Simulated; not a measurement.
Gas-phase electronic energies from the program, PBE0-D4/def2-TZVP geometries. CCSD(T)/CBS adds triple-zeta CCSD(T) − MP2 to the extrapolated MP2 energy (def2 sets, frozen cores). This one scheme is used for every species. Functionals use def2-TZVPP. B3LYP here is the variant with VWN-RPA as its local correlation; programs differ in this. Elements past krypton have def2 core potentials. For Sn outer-core shells are correlated without core-valence functions, which leaves a few kJ/mol of doubt a bond. One conformer a species, not always the lowest.

Consider the redistribution: `N[SiH]([SiH3])BF` + `O=C=[N][SnH3]` → `O=C=NBF` + `N[SiH]([SiH3])[SnH3]`.

`N[SiH]([SiH3])BF`:

```xyz
12

N    -0.829    1.112   -1.377
Si    0.336    0.553   -0.234
Si    0.562   -1.792   -0.132
B    -0.171    1.170    1.625
F    -1.384    1.655    1.852
H    -0.832    0.787   -2.330
H    -1.761    1.322   -1.059
H     1.695    1.072   -0.573
H     0.842   -2.343   -1.489
H    -0.690   -2.428    0.365
H     1.679   -2.190    0.771
H     0.553    1.081    2.582
```

`O=C=[N][SnH3]`:

```xyz
7

O    -1.251    2.349    1.475
C    -0.726    1.348    1.177
N    -0.181    0.307    0.941
Sn    0.432   -0.804   -0.634
H     1.995   -1.319   -0.215
H    -0.676   -2.088   -0.741
H     0.408    0.207   -2.002
```

`O=C=NBF`:

```xyz
6

O     0.206    1.095    2.344
C    -0.037    0.543    1.355
N    -0.369   -0.059    0.368
B     0.001   -0.398   -0.956
F    -0.817   -1.160   -1.654
H     1.016   -0.021   -1.457
```

`N[SiH]([SiH3])[SnH3]`:

Z-matrix (Å, degrees):
```
Si
Si 1 2.350
Sn 1 2.568 2 109.3
N 1 1.732 2 115.9 3 -121.7
H 1 1.491 2 107.6 3 118.3
H 2 1.490 1 110.7 3 -61.1
H 2 1.490 1 110.0 3 58.5
H 2 1.491 1 111.5 3 178.1
H 3 1.712 1 109.7 2 -79.2
H 3 1.708 1 112.2 2 161.2
H 3 1.709 1 111.4 2 39.7
H 4 1.008 1 119.0 2 70.7
H 4 1.009 1 119.0 2 -69.0
```

| level | ΔE (kJ/mol) | difference from CCSD(T)/CBS |
| --- | --- | --- |
| r2SCAN-D4 | -130.3 | -8.5 |
| PBE0-D4 | -131.4 | -9.6 |
| B3LYP-D4 | -128.5 | -6.7 |
| ωB97X-V | -116.9 | 4.9 |
| r2SCAN | -129.9 | -8.1 |
| PBE0 | -129.7 | -7.9 |
| B3LYP | -125.7 | -3.9 |
| HF/def2-TZVPP | -112.8 | 9.0 |
| MP2/def2-TZVPP | -125.9 | -4.1 |
| SCS-MP2/def2-TZVPP | -117.8 | 4.0 |
| CCSD/def2-TZVPP | -118.7 | 3.1 |
| CCSD(T)/def2-TZVPP | -119.7 | 2.1 |
| MP2/def2-QZVPP | -126.8 | -5.0 |
| SCS-MP2/def2-QZVPP | -118.7 | 3.1 |
| MP2/CBS(def2) | -128.0 | -6.2 |
| CCSD/CBS(def2) | -120.8 | 1.0 |
| CCSD(T)/CBS | -121.8 | 0 |

Largest T1 diagnostic among the species: 0.016.

In def2-TZVPP, CCSD(T) changes the Hartree–Fock value by −6.9 kJ/mol (the triples alone add −1.0 kJ/mol) and MP2 changes it by −13.1 kJ/mol.

CCSD(T)/CBS has its own doubt, a few kJ/mol and more with outer-core shells, so smaller differences from it don't rank the levels.

Wall times of runs on species here (6 to 13 atoms): PBE0-D4/def2-TZVPP single point (4 runs), 1.3 to 3.6 s each on 2 to 4 threads; B3LYP-D4/def2-TZVPP single point (4 runs), 1.9 to 6 s each on 2 to 4 threads; wB97X-V/def2-TZVPP single point (4 runs), 3.9 to 8.5 s each on 2 to 4 threads; MP2/def2-QZVPP single point (3 runs), 7 to 36 s each on 4 threads; PBE0-D4/def2-TZVP relaxation (4 runs), 15 to 48 s each on 2 to 4 threads; CCSD(T)/def2-TZVPP single point (4 runs), 3.5 s to 3.4 min each on 2 to 4 threads, plus one NVIDIA H100 GPU for one of the runs. They ran on various AMD EPYC, Arm Neoverse and Intel Xeon processors. The hosts and some GPUs were shared with other jobs. The program was a development build.
